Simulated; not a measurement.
The numbers below are computed, except where a source is named.
Species: Ra XVII. Configuration: [Xe] 4f14 5d4.

Code: a radial shooting solver on a logarithmic mesh with Libxc functionals. Model: scalar-relativistic Kohn-Sham, LB94 model potential, spin-polarised, spherical densities, finite nucleus; open shells are filled with parallel spins first (spin-orbit coupling, left out, can overturn this in heavy ions); Fermi nuclear charge, rms radius 5.7211 fm.

Energy parts (eV):
kinetic: 783967.00
electron-nucleus: -1682009.00
Hartree: 232566.20
(The LB94 potential has no energy functional, so no total or exchange-correlation energy is given.)

Orbitals (lengths in bohr, moments of r in powers of bohr; <r^-3> diverges for s and p1/2; r(max) is where P^2 peaks):
orbital,occ.,eigenvalue (eV),<r>,r(max),<r^-3>
1s down,1,-104770.4,0.01455,0.008777,-
1s up,1,-104770.3,0.01455,0.008777,-
2s up,1,-19542.17,0.06111,0.05160,-
2s down,1,-19541.89,0.06111,0.05160,-
2p up,3,-16531.56,0.05629,0.04359,39650
2p down,3,-16531.36,0.05629,0.04359,39650
3s up,1,-5094.992,0.1576,0.1458,-
3s down,1,-5094.677,0.1576,0.1458,-
3p up,3,-4248.757,0.1607,0.1474,9453
3p down,3,-4248.434,0.1607,0.1474,9450
3d up,5,-3461.559,0.1459,0.1202,1093
3d down,5,-3460.977,0.1459,0.1202,1092
4s up,1,-1486.728,0.3435,0.3257,-
4s down,1,-1485.946,0.3437,0.3257,-
4p up,3,-1210.103,0.3678,0.3460,2417
4p down,3,-1209.534,0.3681,0.3461,2413
4d up,5,-913.4140,0.3822,0.3498,253.3
4d down,5,-913.0220,0.3826,0.3500,252.8
4f up,7,-592.6307,0.3820,0.3062,55.85
4f down,7,-592.4156,0.3824,0.3063,55.74
5s down,1,-544.5925,0.7067,0.6760,-
5s up,1,-544.4465,0.7090,0.6773,-
5p up,3,-456.0764,0.7847,0.7467,602.0
5p down,3,-455.5099,0.7816,0.7444,611.4
5d up,4,-356.3992,0.8870,0.8354,55.84
5d down,0,-355.1155,0.8832,0.8317,56.96

The highest occupied level is 5d up at -356.40 eV. The spin density at the nucleus is -33.34 e/bohr^3 (1s 1.43, 2s -15.65, 3s 16.02, 4s 17.33, 5s -52.47). For comparison, the ionisation energy in NIST's Atomic Spectra Database is 356 eV (theoretical). In exact Kohn-Sham theory the highest level is minus the ionisation energy, but local and semilocal functionals leave it too shallow, through self-interaction and a potential that decays too fast; potentials with the right tail come closer. Summed over all electrons, <r^2> = 14.55 bohr^2, which gives a Langevin (diamagnetic) susceptibility term of -11.5 x 10^-6 cm^3/mol. The density falls to 0.001 e/bohr^3 at r = 1.96 bohr. Spin moment in Bohr magnetons: 4. The electron density at the nucleus is 4.853e+06 e/bohr^3 (large components only).

The calculation behind this took 0.44 s of wall time on one thread (processor not recorded).
